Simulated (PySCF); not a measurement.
Someone meant to run CCSD/3-21G in PySCF on C$_{4}$H$_{5}$, charge +1, singlet, geometry from GFN2-xTB (a state made from the parent by changing its charge).

PySCF was given this input:
```python
from pyscf import gto, scf, cc

mol = gto.Mole()
mol.atom = '''
C    -1.49423848   -1.06011019   -0.61523117
C    -0.41244242   -0.48009847   -0.35546735
C     0.19479465    0.54318263    0.48122317
C     1.47225798    0.89394615    0.45708491
H    -2.40691711   -1.56070880   -0.84553612
H     0.32250204   -0.95470920   -1.03914524
H    -0.52027962    1.00725480    1.14868765
H     2.21646608    0.45832589   -0.19067782
H     1.57838007    1.12625728    0.65626368
'''
mol.basis = '3-21g'
mol.charge = 1
mol.verbose = 3
mol.build()

mf = scf.RHF(mol)
mf.kernel()

mycc = cc.CCSD(mf)
mycc.kernel()
print('E(CCSD) = %.10f' % mycc.e_tot)
mf.analyze()
```

What the program printed (banner, timings and long lists left out):

```
converged SCF energy = -150.111630645083
E(CCSD) = -150.4848731436206  E_corr = -0.3732424985378254
E(CCSD) = -150.4848731436
**** MO energy ****
MO #1   energy= -11.7754949298033  occ= 2
MO #2   energy= -11.5562581843837  occ= 2
MO #3   energy= -11.4889015925812  occ= 2
MO #4   energy= -11.4247226370695  occ= 2
MO #5   energy= -1.38510936959732  occ= 2
MO #6   energy= -1.29068720206538  occ= 2
MO #7   energy= -1.12816469084606  occ= 2
MO #8   energy= -1.03159168562711  occ= 2
MO #9   energy= -0.953160828555919 occ= 2
MO #10  energy= -0.889709376209758 occ= 2
MO #11  energy= -0.860012323023478 occ= 2
MO #12  energy= -0.748933762291806 occ= 2
MO #13  energy= -0.740816817609492 occ= 2
MO #14  energy= -0.589640600511016 occ= 2
MO #15  energy= -0.204180884954724 occ= 0
MO #16  energy= -0.128212462827136 occ= 0
MO #17  energy= 0.0438398919510657 occ= 0
MO #18  energy= 0.0451596470449813 occ= 0
MO #19  energy= 0.0697146211135351 occ= 0
MO #20  energy= 0.13561906509716   occ= 0
MO #21  energy= 0.162140763315097  occ= 0
MO #22  energy= 0.253120893232481  occ= 0
 ** Mulliken atomic charges  **
charge of    0C =      0.27206
charge of    1C =     -0.01448
charge of    2C =     -0.00069
charge of    3C =     -0.27311
charge of    4H =      0.24975
charge of    5H =      0.24591
charge of    6H =      0.14872
charge of    7H =      0.20982
charge of    8H =      0.16202

WARN: System has nonzero charge 1; the dipole moment is origin-dependent.
Location of origin: [0. 0. 0.]

Dipole moment(X, Y, Z, Debye): -2.89666, -3.21846, -2.34465
```

**Question.** What went wrong, and how is it mended?

**Answer.** Atom 9 was placed far too close to atom 4. The run ends without an error, but with the wrong result: -150.48487 Eh against -153.49647 Eh for the correct input (3.01 Eh). Signs: nuclear repulsion 105.23 Eh in place of 97.24 Eh. Mend: move it back to a bonding distance.
```diff
-H     1.57838007    1.12625728    0.65626368
+    H     1.82599827    1.66831659    1.12101415
 '''
```
